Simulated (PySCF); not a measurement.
PySCF input file for Si(F)2(OH)(SeH) (F2H2OSeSi), SMILES O[Si](F)(F)[SeH], CAM-B3LYP/def2-TZVP. Coordinates come from a B3LYP-D3(BJ)/def2-SVP optimisation. The structure was generated by enumeration, and PubChem lists no compound with its InChIKey, so it may never have been made. One conformer was computed; it need not be the lowest.

```python
import numpy as np
from pyscf import gto, scf, dft, lo
from pyscf.data import radii
from pyscf.prop.polarizability import rks as pol

mol = gto.M(
    atom='''
    O    -1.02667749    1.58216910    0.98427330
    Si   -0.74285658    0.08339852    0.38969203
    F    -1.84706034   -0.35052860   -0.70114188
    F    -0.90477081   -0.90089397    1.64867120
    Se    1.24217209   -0.15452504   -0.66980730
    H    -0.83208029    2.33404721    0.41214051
    H     1.97812178    0.35767527    0.50366867
    ''',
    basis='def2-TZVP',
    charge=0,
    spin=0,
    max_memory=1600,
    verbose=4,
)
mf = dft.RKS(mol, xc='cam-b3lyp').density_fit(auxbasis='def2-universal-jkfit')
mf.grids.level = 3
mf.conv_tol = 1e-10
mf.max_cycle = 100
mf.kernel()
mf.analyze()

# [left out here: the lines that compute and print the populations, bond orders, multipoles and polarizability]
```

It prints:

```
PySCF version 2.14.0

[INPUT] verbose = 4
[INPUT] num. atoms = 7
[INPUT] num. electrons = 76
[INPUT] charge = 0
[INPUT] spin (= nelec alpha-beta = 2S) = 0
[INPUT] symmetry False subgroup None
[INPUT] Mole.unit = angstrom
[INPUT] Symbol           X                Y                Z      unit          X                Y                Z       unit  Magmom
[INPUT]  1 O     -1.026677490000   1.582169100000   0.984273300000 AA   -1.940139274356   2.989866281750   1.860006968722 Bohr   0.0
[INPUT]  2 Si    -0.742856580000   0.083398520000   0.389692030000 AA   -1.403795486031   0.157600361994   0.736411209626 Bohr   0.0
[INPUT]  3 F     -1.847060340000  -0.350528600000  -0.701141880000 AA   -3.490438178146  -0.662403052827  -1.324966127663 Bohr   0.0
[INPUT]  4 F     -0.904770810000  -0.900893970000   1.648671200000 AA   -1.709769036401  -1.702442870572   3.115537037458 Bohr   0.0
[INPUT]  5 Se     1.242172090000  -0.154525040000  -0.669807300000 AA    2.347365049679  -0.292010004987  -1.265752353234 Bohr   0.0
[INPUT]  6 H     -0.832080290000   2.334047210000   0.412140510000 AA   -1.572403861749   4.410709988705   0.778832688739 Bohr   0.0
[INPUT]  7 H      1.978121780000   0.357675270000   0.503668670000 AA    3.738108405237   0.675908301830   0.951795843824 Bohr   0.0

nuclear repulsion = 456.482546495639
number of shells = 70
number of NR pGTOs = 320
number of NR cGTOs = 190
basis = def2-TZVP
ecp = {}


******** <class 'pyscf.df.df_jk.DFRKS'> ********
method = DFRKS
initial guess = minao
damping factor = 0
level_shift factor = 0
DIIS = <class 'pyscf.scf.diis.CDIIS'>
diis_start_cycle = 1
diis_space = 8
diis_damp = 0
SCF conv_tol = 1e-10
SCF conv_tol_grad = None
SCF max_cycles = 100
direct_scf = False
XC library pyscf.dft.libxc version 7.1.2
    S. Lehtola, C. Steigemann, M. J. T. Oliveira, and M. A. L. Marques,  SoftwareX 7, 1–5 (2018)
XC functionals = cam-b3lyp
    T. Yanai, D. P. Tew, and N. C. Handy,  Chem. Phys. Lett. 393, 51 (2004)
radial grids:
[...]
MO #120 energy= 2.41152889793889   occ= 0
MO #121 energy= 2.47736417234284   occ= 0
MO #122 energy= 2.54115010673532   occ= 0
MO #123 energy= 2.56944841411699   occ= 0
MO #124 energy= 2.57797753989775   occ= 0
MO #125 energy= 2.59323558166798   occ= 0
MO #126 energy= 2.6050164182362    occ= 0
MO #127 energy= 2.69172164211481   occ= 0
MO #128 energy= 2.75610301309194   occ= 0
MO #129 energy= 2.80455367725908   occ= 0
MO #130 energy= 2.86594285056958   occ= 0
MO #131 energy= 2.93707284416258   occ= 0
MO #132 energy= 3.31726446307528   occ= 0
MO #133 energy= 3.33908206231386   occ= 0
MO #134 energy= 3.36705019386734   occ= 0
MO #135 energy= 3.38515303691985   occ= 0
MO #136 energy= 3.40489642131879   occ= 0
MO #137 energy= 3.5074513637218    occ= 0
MO #138 energy= 3.58122319662121   occ= 0
MO #139 energy= 3.59340555457437   occ= 0
MO #140 energy= 3.61326964958803   occ= 0
MO #141 energy= 3.68358515865614   occ= 0
MO #142 energy= 3.79850665824471   occ= 0
MO #143 energy= 3.85108717322655   occ= 0
MO #144 energy= 3.8788075322234    occ= 0
MO #145 energy= 4.07149428326196   occ= 0
MO #146 energy= 4.11574278999944   occ= 0
MO #147 energy= 5.18571079077773   occ= 0
MO #148 energy= 5.19126576218721   occ= 0
MO #149 energy= 5.24054505109766   occ= 0
MO #150 energy= 5.25451783956102   occ= 0
MO #151 energy= 5.45302702083746   occ= 0
MO #152 energy= 5.50173229848945   occ= 0
MO #153 energy= 6.2105435366833    occ= 0
MO #154 energy= 6.26987238541407   occ= 0
MO #155 energy= 6.30871272658887   occ= 0
MO #156 energy= 6.42155531832834   occ= 0
MO #157 energy= 6.51347121745177   occ= 0
MO #158 energy= 6.55788421961337   occ= 0
MO #159 energy= 6.60554692759662   occ= 0
MO #160 energy= 6.69786334591512   occ= 0
MO #161 energy= 6.82547911917207   occ= 0
MO #162 energy= 6.90786461016258   occ= 0
MO #163 energy= 6.90859112482378   occ= 0
MO #164 energy= 6.91955837879892   occ= 0
MO #165 energy= 6.92382986617483   occ= 0
MO #166 energy= 6.9285106264431    occ= 0
MO #167 energy= 6.92983136545202   occ= 0
MO #168 energy= 6.94057481371968   occ= 0
MO #169 energy= 6.96878314806604   occ= 0
MO #170 energy= 6.98005926967079   occ= 0
MO #171 energy= 6.98450598465799   occ= 0
MO #172 energy= 6.99333858447793   occ= 0
MO #173 energy= 7.04304863168896   occ= 0
MO #174 energy= 7.09512843254547   occ= 0
MO #175 energy= 7.23808714663913   occ= 0
MO #176 energy= 7.33314951867516   occ= 0
MO #177 energy= 8.34578299391368   occ= 0
MO #178 energy= 8.36338514204586   occ= 0
MO #179 energy= 8.38191874434305   occ= 0
MO #180 energy= 8.42525617358449   occ= 0
MO #181 energy= 8.63094983966196   occ= 0
MO #182 energy= 8.63759416427076   occ= 0
MO #183 energy= 8.66328922050202   occ= 0
MO #184 energy= 8.69146075341218   occ= 0
MO #185 energy= 8.73404915971099   occ= 0
MO #186 energy= 8.89781903472506   occ= 0
MO #187 energy= 11.5282375979104   occ= 0
MO #188 energy= 43.4568849167733   occ= 0
MO #189 energy= 56.8652655066305   occ= 0
MO #190 energy= 56.93195661485     occ= 0
 ** Mulliken pop on meta-lowdin orthogonal AOs  **
 ** Mulliken pop  **
pop of  0 O 1s            1.99995
pop of  0 O 2s            1.62500
pop of  0 O 3s            0.00283
pop of  0 O 4s            0.00117
pop of  0 O 5s            0.00012
pop of  0 O 2px           1.86042
pop of  0 O 2py           1.47359
pop of  0 O 2pz           1.74378
pop of  0 O 3px           0.00526
pop of  0 O 3py           0.00437
pop of  0 O 3pz           0.00281
pop of  0 O 4px           0.00034
pop of  0 O 4py           0.00145
pop of  0 O 4pz           0.00072
pop of  0 O 3dxy          0.00130
pop of  0 O 3dyz          0.00489
pop of  0 O 3dz^2         0.00279
pop of  0 O 3dxz          0.00274
pop of  0 O 3dx2-y2       0.00237
pop of  0 O 4dxy          0.00024
pop of  0 O 4dyz          0.00042
pop of  0 O 4dz^2         0.00031
pop of  0 O 4dxz          0.00030
pop of  0 O 4dx2-y2       0.00039
pop of  0 O 4f-3          0.00029
pop of  0 O 4f-2          0.00006
pop of  0 O 4f-1          0.00008
pop of  0 O 4f+0          0.00012
pop of  0 O 4f+1          0.00002
pop of  0 O 4f+2          0.00046
pop of  0 O 4f+3          0.00029
pop of  1 Si 1s           1.99999
pop of  1 Si 2s           1.99964
pop of  1 Si 3s           0.77596
pop of  1 Si 4s           0.01012
pop of  1 Si 5s           0.00068
pop of  1 Si 2px          1.99986
pop of  1 Si 2py          1.99987
pop of  1 Si 2pz          1.99986
pop of  1 Si 3px          0.58840
pop of  1 Si 3py          0.49238
pop of  1 Si 3pz          0.47574
pop of  1 Si 4px          0.01555
pop of  1 Si 4py          0.01145
pop of  1 Si 4pz          0.01565
pop of  1 Si 5px          0.00114
pop of  1 Si 5py          0.00302
pop of  1 Si 5pz          0.00274
pop of  1 Si 6px          0.00010
pop of  1 Si 6py          0.00028
pop of  1 Si 6pz          0.00022
pop of  1 Si 3dxy         0.01899
pop of  1 Si 3dyz         0.01309
pop of  1 Si 3dz^2        0.01520
pop of  1 Si 3dxz         0.01605
pop of  1 Si 3dx2-y2      0.01711
pop of  1 Si 4dxy         0.00289
pop of  1 Si 4dyz         0.00535
pop of  1 Si 4dz^2        0.00383
pop of  1 Si 4dxz         0.00543
pop of  1 Si 4dx2-y2      0.00407
pop of  1 Si 4f-3         0.00105
pop of  1 Si 4f-2         0.00155
pop of  1 Si 4f-1         0.00098
pop of  1 Si 4f+0         0.00119
pop of  1 Si 4f+1         0.00115
pop of  1 Si 4f+2         0.00255
pop of  1 Si 4f+3         0.00102
pop of  2 F 1s            1.99996
pop of  2 F 2s            1.84123
pop of  2 F 3s            0.00280
pop of  2 F 4s            0.00051
pop of  2 F 5s            0.00008
pop of  2 F 2px           1.86046
pop of  2 F 2py           1.91181
pop of  2 F 2pz           1.86169
pop of  2 F 3px           0.00189
pop of  2 F 3py           0.00185
pop of  2 F 3pz           0.00137
pop of  2 F 4px           0.00069
pop of  2 F 4py           0.00029
pop of  2 F 4pz           0.00083
pop of  2 F 3dxy          0.00142
pop of  2 F 3dyz          0.00131
pop of  2 F 3dz^2         0.00171
pop of  2 F 3dxz          0.00343
pop of  2 F 3dx2-y2       0.00146
pop of  2 F 4dxy          0.00024
pop of  2 F 4dyz          0.00023
pop of  2 F 4dz^2         0.00028
pop of  2 F 4dxz          0.00062
pop of  2 F 4dx2-y2       0.00026
pop of  2 F 4f-3          0.00003
pop of  2 F 4f-2          0.00007
pop of  2 F 4f-1          0.00002
pop of  2 F 4f+0          0.00004
pop of  2 F 4f+1          0.00009
pop of  2 F 4f+2          0.00007
pop of  2 F 4f+3          0.00002
pop of  3 F 1s            1.99996
pop of  3 F 2s            1.83867
pop of  3 F 3s            0.00243
pop of  3 F 4s            0.00053
pop of  3 F 5s            0.00007
pop of  3 F 2px           1.91972
pop of  3 F 2py           1.87324
pop of  3 F 2pz           1.83593
pop of  3 F 3px           0.00261
pop of  3 F 3py           0.00145
pop of  3 F 3pz           0.00090
pop of  3 F 4px           0.00018
pop of  3 F 4py           0.00064
pop of  3 F 4pz           0.00095
pop of  3 F 3dxy          0.00090
pop of  3 F 3dyz          0.00381
pop of  3 F 3dz^2         0.00244
pop of  3 F 3dxz          0.00142
pop of  3 F 3dx2-y2       0.00106
pop of  3 F 4dxy          0.00015
pop of  3 F 4dyz          0.00069
pop of  3 F 4dz^2         0.00041
pop of  3 F 4dxz          0.00025
pop of  3 F 4dx2-y2       0.00018
pop of  3 F 4f-3          0.00001
pop of  3 F 4f-2          0.00005
pop of  3 F 4f-1          0.00013
pop of  3 F 4f+0          0.00005
pop of  3 F 4f+1          0.00002
pop of  3 F 4f+2          0.00008
pop of  3 F 4f+3          0.00001
pop of  4 Se 1s           1.99997
pop of  4 Se 2s           1.99962
pop of  4 Se 3s           1.99869
pop of  4 Se 4s           1.75007
pop of  4 Se 5s           0.00206
pop of  4 Se 6s           0.00162
pop of  4 Se 2px          1.99998
pop of  4 Se 2py          1.99999
pop of  4 Se 2pz          1.99998
pop of  4 Se 3px          1.99975
pop of  4 Se 3py          1.99981
pop of  4 Se 3pz          1.99977
pop of  4 Se 4px          1.19292
pop of  4 Se 4py          1.81691
pop of  4 Se 4pz          1.40503
pop of  4 Se 5px          0.01083
pop of  4 Se 5py          0.00162
pop of  4 Se 5pz          0.00441
pop of  4 Se 6px          0.00075
pop of  4 Se 6py          0.00026
pop of  4 Se 6pz          0.00050
pop of  4 Se 3dxy         1.99985
pop of  4 Se 3dyz         1.99985
pop of  4 Se 3dz^2        1.99984
pop of  4 Se 3dxz         1.99978
pop of  4 Se 3dx2-y2      1.99984
pop of  4 Se 4dxy         0.00270
pop of  4 Se 4dyz         0.00583
pop of  4 Se 4dz^2        0.00611
pop of  4 Se 4dxz         0.00969
pop of  4 Se 4dx2-y2      0.00521
pop of  4 Se 5dxy         0.00044
pop of  4 Se 5dyz         0.00041
pop of  4 Se 5dz^2        0.00041
pop of  4 Se 5dxz         0.00069
pop of  4 Se 5dx2-y2      0.00028
pop of  4 Se 6dxy         0.00002
pop of  4 Se 6dyz         0.00003
pop of  4 Se 6dz^2        0.00002
pop of  4 Se 6dxz         0.00011
pop of  4 Se 6dx2-y2      0.00009
pop of  4 Se 4f-3         0.00053
pop of  4 Se 4f-2         0.00022
pop of  4 Se 4f-1         0.00038
pop of  4 Se 4f+0         0.00021
pop of  4 Se 4f+1         0.00015
pop of  4 Se 4f+2         0.00102
pop of  4 Se 4f+3         0.00068
pop of  5 H 1s            0.61489
pop of  5 H 2s            0.00706
pop of  5 H 3s            0.00601
pop of  5 H 2px           0.00139
pop of  5 H 2py           0.00088
pop of  5 H 2pz           0.00122
pop of  6 H 1s            0.90905
pop of  6 H 2s            0.00607
pop of  6 H 3s            0.00079
pop of  6 H 2px           0.00127
pop of  6 H 2py           0.00109
pop of  6 H 2pz           0.00260
 [note: PySCF takes these on meta-Lowdin orbitals]
 ** Mulliken atomic charges  **
charge of    0O =     -0.73888
charge of    1Si =      1.49583
charge of    2F =     -0.49675
charge of    3F =     -0.48893
charge of    4Se =     -0.21895
charge of    5H =      0.36855
charge of    6H =      0.07913
Dipole moment(X, Y, Z, Debye):  1.62892,  2.05117, -0.71783
Mulliken charges [-0.4872  0.8254 -0.2976 -0.2958 -0.2089  0.3359  0.1282] spin [0. 0. 0. 0. 0. 0. 0.]
lowdin charges [-0.0861 -0.3478  0.019   0.0283  0.1349  0.1913  0.0603] spin [0. 0. 0. 0. 0. 0. 0.]
meta_lowdin charges [-0.7389  1.4958 -0.4968 -0.4889 -0.219   0.3686  0.0791] spin [0. 0. 0. 0. 0. 0. 0.]
IAO charges [-0.7901  1.6216 -0.5322 -0.5248 -0.2272  0.3866  0.0661] spin [0. 0. 0. 0. 0. 0. 0.]
bond order O1-Si2: Mayer 1.241, Wiberg (Lowdin) 1.715
bond order Si2-F3: Mayer 1.109, Wiberg (Lowdin) 1.704
bond order Si2-F4: Mayer 1.135, Wiberg (Lowdin) 1.715
bond order Si2-Se5: Mayer 1.180, Wiberg (Lowdin) 1.573
bond order O1-H6: Mayer 0.867, Wiberg (Lowdin) 1.005
bond order Si2-H6: Mayer 0.031, Wiberg (Lowdin) 0.111
bond order Se5-H7: Mayer 0.949, Wiberg (Lowdin) 1.002
dipole / D [ 1.6289  2.0512 -0.7178] traceless quadrupole (Buckingham) / D A [[-0.4719 -0.8418  3.2351]
 [-0.8418  5.1765 -0.1322]
 [ 3.2351 -0.1322 -4.7046]]
ESP charges [-0.5096  0.5629 -0.1777 -0.2059 -0.1859  0.3746  0.1417]
Isotropic polarizability 49.6934298108
Polarizability anisotropy 9.71104974389
 [note: both in bohr^3. PySCF forms this anisotropy from the diagonal elements only, so it depends on the orientation; the off-diagonal elements (xy -1.93, xz -5.36, yz 2.22) make the rotation-invariant anisotropy larger]
```

The run converged.
